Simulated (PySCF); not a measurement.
**Distorted geometries of ThO(NH)**

ThO(NH) (singlet). PySCF 2.14.0, RKS r2SCAN, Th Stuttgart RSC 1997 with ECP60, O def2-SVP, N def2-SVP, H def2-SVP; non-relativistic Hamiltonian with scalar-relativistic core potentials where named; density fitting; no spin-orbit coupling. Relaxed geometry:

```xyz
4

Th   -0.7210   -0.0011    0.0028
O     0.6012    0.0009    1.3633
N     0.0169    0.0000   -1.8490
H     0.6143    0.0010   -2.6784
```

Question: Order these distorted geometries by energy above the relaxed one, lowest first.
A.
```xyz
4

Th   -0.6879    0.0430   -0.0251
O     0.4134   -0.1162    1.4005
N    -0.0194    0.0200   -1.8114
H     0.8054    0.0540   -2.7252
```
B.
```xyz
4

Th   -0.7095   -0.0161   -0.0053
O     0.5683    0.0196    1.3674
N     0.0320    0.0013   -1.8312
H     0.6207   -0.0040   -2.6920
```
C.
```xyz
4

Th   -0.6971   -0.1244    0.0102
O     0.7065    0.1049    1.3035
N    -0.0531    0.0339   -1.8603
H     0.5552   -0.0136   -2.6146
```

Answer: B (0.03 eV), C (0.10 eV), A (0.96 eV).

Question: Which forces (eV/Å) act in the one that lies 0.96 eV up?

Answer: 
```
Th  -4.19  0.37  0.08
O    2.68 -0.35  3.06
N    4.62  0.17 -6.41
H   -3.11 -0.19  3.26
```
Forces carry noise of the integration grid, about 0.01 to 0.03 eV/Å.

No frequency check is given that shows the relaxed geometry to be a minimum.

Run times: 3 timed runs behind this (inputs of 4 atoms) needed 13 s to 2.3 min of wall time each, on 2 threads of Intel Xeon Platinum 8375C (Ice Lake). The hosts were shared with other jobs, which can slow a run.
